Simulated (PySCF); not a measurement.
# Effect of structural changes

The calculation used TDDFT CAM-B3LYP/aug-cc-pVDZ excited states, vertical, gas phase (PySCF 2.14.0). Geometry: PBE0-D3(BJ)/def2-SVP.

Each molecule in one low-energy conformer.

Problem. How does the largest two-photon cross section among the few lowest singlets (linear parallel light, single beam, Lorentzian half width 0.1 eV, states within 0.08 eV summed) change along this series?
- O=Cc1ccc(B(O)O)cc1 (H on C replaced by CHO)
- Cc1ccc(B(O)O)cc1 (H on C replaced by CH3)
- OB(O)c1ccc(F)cc1 (H on C replaced by F)

Solution. 
```csv
molecule,S1 (eV),f(S1),largest σ (GM),at photon λ (nm)
O=Cc1ccc(B(O)O)cc1,3.80,0.000,0.9,484
Cc1ccc(B(O)O)cc1,5.19,0.006,1.6,387
OB(O)c1ccc(F)cc1,5.26,0.000,1.4,374
```
The largest two-photon cross section among the few lowest singlets (linear parallel light, single beam, Lorentzian half width 0.1 eV, states within 0.08 eV summed) is lowest for O=Cc1ccc(B(O)O)cc1 and highest for Cc1ccc(B(O)O)cc1.

Cost: 3 timed runs behind this (inputs of 16 to 19 atoms) needed 55 s to 2.8 min of wall time each, on one thread of AMD EPYC 9R45 or Arm Neoverse V2. The hosts were shared with other jobs.
